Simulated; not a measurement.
Values are calculated unless marked as measured or tabulated.
Ce V, configuration [Xe]. Code: a radial shooting solver on a logarithmic mesh with Libxc functionals. Model: scalar-relativistic Kohn-Sham, XLYP, spin-polarised, spherical densities, finite nucleus; Fermi nuclear charge, rms radius 4.8771 fm.

Normalised radial functions P(r) = r R(r), r in bohr:

```
   r/bohr * 4d, o 5s, + 5p (the largest magnitude, 1.3, reaches the edge; | marks zero, & curves that meet)
  0.00299                             & o
 0.004532                             & o
  0.00687                             &  o
  0.01041                             *+ o
  0.01579                             * +o
  0.02374                             |*o+
  0.03599                            o| * +
  0.05455                        o    |   *+
  0.08269                        o    |  +     *
   0.1254                           + |o            *
     0.19                      +      |      o      *
   0.2858                          +  |  &
   0.4332            *      o         |       +
   0.6566  *                    o     |      +
   0.9954           *       +         |             o
    1.509          +             *    |                   o
    2.269                 +          *|        o
     3.44                          +  *o
    5.214                             &
```

4d: eigenvalue -154.08 eV, 1 radial node at r = 0.307 bohr, <r> = 0.737 bohr, 90 % of the charge inside 1.10 bohr. 5s: eigenvalue -78.681 eV, 4 radial nodes at r = 0.0302, 0.120, 0.315, 0.748 bohr, <r> = 1.46 bohr, 90 % of the charge inside 2.08 bohr. 5p: eigenvalue -59.849 eV, 3 radial nodes at r = 0.107, 0.317, 0.799 bohr, <r> = 1.65 bohr, 90 % of the charge inside 2.36 bohr.

Cost: the calculation behind this took 0.35 s (wall time) on one thread (processor not recorded).
